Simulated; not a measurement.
Reaction (substitution at a C–C bond): `CCCCO` + `NBF` → `OCNBF` + propane

Gas-phase electronic energies from the program, PBE0-D4/def2-TZVP geometries. CCSD(T)/CBS is the MP2 limit (def2-TZVPP, def2-QZVPP) plus CCSD(T) − MP2 in def2-TZVPP, frozen cores. This one scheme is used for every species. Functionals use def2-TZVPP. B3LYP here is the variant with VWN-RPA as its local correlation; programs differ in this. Each species was taken in one conformer, which may not be the lowest.

`CCCCO`:

```xyz
15

C    -1.727   -1.062    0.715
C    -0.275   -0.614    0.722
C     0.077    0.269   -0.464
C     1.522    0.725   -0.449
O     1.874    1.498   -1.577
H    -2.404   -0.203    0.748
H    -1.955   -1.697    1.574
H    -1.960   -1.629   -0.190
H    -0.061   -0.077    1.653
H     0.379   -1.493    0.723
H    -0.579    1.151   -0.467
H    -0.114   -0.264   -1.401
H     2.188   -0.143   -0.468
H     1.732    1.270    0.483
H     1.301    2.269   -1.602
```

`NBF`:

Z-matrix (Å, degrees):
```
N
B 1 1.389
H 1 1.006 2 122.9
H 1 1.004 2 122.4 3 -180.0
F 2 1.337 1 119.2 3 0.0
H 2 1.196 1 121.8 3 -180.0
```

`OCNBF`:

Z-matrix (Å, degrees):
```
C
N 1 1.422
O 1 1.413 2 108.8
H 1 1.096 2 107.9 3 120.9
H 1 1.098 2 110.3 3 -120.8
B 2 1.393 1 125.1 3 -106.4
H 2 1.010 1 114.8 3 67.3
H 3 0.961 1 108.6 2 -168.2
F 6 1.336 2 119.1 1 177.3
H 6 1.196 2 121.5 1 -3.8
```

`CCC`:

Z-matrix (Å, degrees):
```
C
C 1 1.519
H 1 1.094 2 111.1
H 1 1.094 2 111.1 3 119.5
H 1 1.093 2 111.7 3 -120.3
C 2 1.519 1 112.7 3 -59.7
H 2 1.095 1 109.5 3 178.2
H 2 1.095 1 109.5 3 62.4
H 6 1.094 2 111.0 1 59.7
H 6 1.093 2 111.7 1 -180.0
H 6 1.094 2 111.1 1 -59.7
```

Problem. Is it downhill or uphill in electronic energy at CCSD(T)/CBS, and by how much? (An estimate is asked.)

Solution. Computed: Uphill: ΔE = +4.4 kcal/mol.

Problem. What do these levels give: PBE-D4, PBE0-D4, B3LYP-D4, ωB97X-V, ωB97M-V, B3LYP, SCS-MP2/def2-TZVPP, MP2/def2-QZVPP, SCS-MP2/def2-QZVPP, HF/CBS(def2), MP2/CBS(def2), CCSD/CBS(def2)? (An estimate is asked.)

Solution. Computed: PBE-D4 3.1, PBE0-D4 3.5, B3LYP-D4 3.1, ωB97X-V 3.6, ωB97M-V 3.9, B3LYP 2.8, SCS-MP2/def2-TZVPP 3.8, MP2/def2-QZVPP 4.5, SCS-MP2/def2-QZVPP 4.1, HF/CBS(def2) 3.0, MP2/CBS(def2) 4.7, CCSD/CBS(def2) 4.4 kcal/mol.

Largest T1 diagnostic among the species: 0.012.

In def2-TZVPP, CCSD(T) changes the Hartree–Fock value by +1.1 kcal/mol (the triples alone add +0.0 kcal/mol) and MP2 changes it by +1.4 kcal/mol.

Wall-clock times of runs on species here (6 to 15 atoms): PBE0-D4/def2-TZVPP single point (4 runs), 0.45 to 3.4 s each on 2 to 4 threads; B3LYP-D4/def2-TZVPP single point (4 runs), 0.6 to 6 s each on 2 to 4 threads; wB97M-V/def2-TZVPP single point (4 runs), 1.6 to 14 s each on 2 to 4 threads; PBE0-D4/def2-TZVP relaxation (4 runs), 3 to 23 s each on 2 to 4 threads; CCSD(T)/def2-TZVPP single point (4 runs), 3.1 s to 16 min each on 2 to 4 threads; CCSD(T)/def2-QZVPP single point, 2.8 min on 2 threads. They ran on Arm Neoverse V1 or Arm Neoverse V2 (where recorded). Some hosts were shared, and the program was a development build.
